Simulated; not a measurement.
Reactions of CH4Cl2Si (`C[SiH](Cl)Cl`).

Program: an electronic-structure code. Geometries: PBE0-D4/def2-TZVP. ΔE: electronic, gas phase. CCSD(T)/CBS adds triple-zeta CCSD(T) − MP2 to the extrapolated MP2 energy (def2 sets, frozen cores). This one scheme is used for every species, atoms too. Double bonds are as drawn, so ΔE can hold a change between cis and trans. Functionals use def2-TZVPP. B3LYP here is the variant with VWN-RPA as its local correlation; programs differ in this. Open shells (•) are unrestricted, without spin–orbit coupling. Elements past krypton have def2 core potentials. For Br, I outer-core shells are correlated without core-valence functions, so the limit isn't a true one: a few kJ/mol of doubt a bond, and 10 to 20 or more in all where bonds break to atoms. Scalar relativity is left out up to krypton. One conformer a species, not always the lowest.

| reaction | CCSD(T)/CBS(def2) (kJ/mol) |
| --- | --- |
| `C[SiH](Cl)Cl` → `[CH2][SiH](Cl)Cl`• + H• | 460 |
| `C[SiH](Cl)Cl` + `C[CH2][Al]([Cl])[Br]` → `C[SiH](Cl)Br` + `C[CH2][Al]([Cl])[Cl]` | 4 |
| `C[SiH](Cl)Cl` + `N#COBO` → `C[Si](Cl)(Cl)C#N` + `OBO` | -137 |
| `C[SiH](Cl)Cl` + `Fc1ccccc1` → `C[Si](Cl)(Cl)c1ccccc1` + H–F | -88 |
| `C[SiH](Cl)Cl` + `C=C[SiH2]N` → `C=C[SiH2]N[SiH](Cl)Cl` + CH₄ | -75 |
| `C[SiH](Cl)Cl` + `CO[SiH2]S[SiH2]Cl` → `CO[SiH](C)Cl` + `Cl[SiH2]S[SiH2]Cl` | ? |
| `C[SiH](Cl)Cl` + HI → `C[SiH](Cl)I` + HCl | 11 |
| `C[SiH](Cl)Cl` + `F[SiH2]N[SiH](F)F` → `F[SiH](F)N[SiH](Cl)Cl` + `C[SiH2]F` | ? |
| `C[SiH](Cl)Cl` + `C=C[SiH2]S[SiH](F)F` → `C=C[SiH2]S[SiH](Cl)Cl` + `C[SiH](F)F` | 0 |
| `C[SiH](Cl)Cl` + `C/C(O)=C/CCl` → `C[SiH](Cl)CCl` + `C/C(O)=C/Cl` | ? |

(1) Fill in the missing values. (An estimate is asked.)

Largest T1 diagnostic: 0.015, for `N#COBO`.

Answers

(1) Computed: `C[SiH](Cl)Cl` + `CO[SiH2]S[SiH2]Cl` → `CO[SiH](C)Cl` + `Cl[SiH2]S[SiH2]Cl`: -4.7 kJ/mol; `C[SiH](Cl)Cl` + `F[SiH2]N[SiH](F)F` → `F[SiH](F)N[SiH](Cl)Cl` + `C[SiH2]F`: +11.5 kJ/mol; `C[SiH](Cl)Cl` + `C/C(O)=C/CCl` → `C[SiH](Cl)CCl` + `C/C(O)=C/Cl`: +121.5 kJ/mol.

Wall-clock times of runs on species here (2 to 18 atoms): PBE0-D4/def2-TZVPP single point (29 runs), 0.15 to 15 s each on 2 to 6 threads, plus one NVIDIA H100 GPU for 7 of the runs; PBE0-D4/def2-TZVP vibrational analysis (19 runs), 1.2 s to 5.9 min each on 2 to 4 threads, plus one NVIDIA H100 GPU for one of the runs. They ran on various AMD EPYC, Arm Neoverse and Intel Xeon processors (where recorded). Some hosts and some GPUs were shared, and the program was a development build.
